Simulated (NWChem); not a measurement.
```csv
,SMILES,formula,geometry optimised at
A,[Sn]=[Se],"SnSe, singlet",PBE0/def2-SVP
B,C#C/C=C\F,C4H3F,PBE-D3(BJ)/def2-SVP
C,[F][WH]([F])([F])([F])[F],WHF5,PBE0/def2-SVP
D,Nc1ccco1,C4H5NO,PBE0/def2-SVP
```

**Question.** Rank by dipole moment, lowest first, as NWChem gives it at BLYP/def2-SVP; def2 core potentials past Kr. Flexible species stand in one conformer each, which need not be the lowest.

**Answer.** C (0.35 D), B (1.15 D), D (1.82 D), A (2.36 D)
